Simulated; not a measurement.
# Abstraction of F: C3H4AlF + CH3O → C3H4Al + CH3FO

Species: C3H4AlF `C#[C][Al]([CH3])[F]`, singlet; CH3O (hydroxymethyl radical) `[CH2]O`, doublet; C3H4Al `C#[C][Al][CH3]`, doublet; CH3FO `OCF`, singlet. A radical takes F: the energy is the difference in strength between the Al–F bond broken and the C–F bond made.

Shapes, held fixed at every level: PBE0-D4/def2-TZVP. Flexible molecules stand in one conformer, not always the lowest. Programs: an electronic-structure code. Electronic energies: no zero-point or thermal term.

| level | kind | ΔE (kJ/mol) | less CCSD(T)/CBS estimate | core time (sum over the molecules) |
| --- | --- | --- | --- | --- |
| SPW92/def2-TZVPP | LDA | +138.0 | -42.0 | 12 s |
| PBE-D4/def2-TZVPP | GGA | +152.4 | -27.6 | 21 s |
| PBE0-D4/def2-TZVPP | global hybrid | +158.7 | -21.3 | 25 s |
| r2SCAN0-D4/def2-TZVPP | global hybrid | +175.5 | -4.5 | 45 s |
| wB97X-V/def2-TZVPP | range-separated hybrid | +173.3 | -6.7 | 58 s |
| CCSD(T)/def2-TZVPP | coupled cluster or CI | +173.6 | -6.4 | 2.6 min |
| CCSD(T)/CBS estimate | coupled cluster or CI | +180.0 | 0.0 | 4.3 min |

The highest level, CCSD(T)/CBS estimate, gives ΔE = +180.0 kJ/mol; the levels span +138.0 to +180.0. The column of differences is taken from that level and isn't an error. No measured value is set beside it here. Open shells run unrestricted unless RO is named. The CBS estimate extrapolates MP2 from def2-TZVPP and def2-QZVPP and adds CCSD(T) − MP2 in the triple-zeta set, cores frozen. Core time is wall time times threads, on shared x86 and Arm servers, and rough.

Time and hardware: 27 of the runs behind this (inputs of 5 to 9 atoms) needed 0.45 s to 3.5 min of wall time each (median 3.6 s), on 2 threads (processor not recorded), plus one NVIDIA H100 GPU for one of the runs. Some GPUs were shared, so the times are rough. The program was a development build.
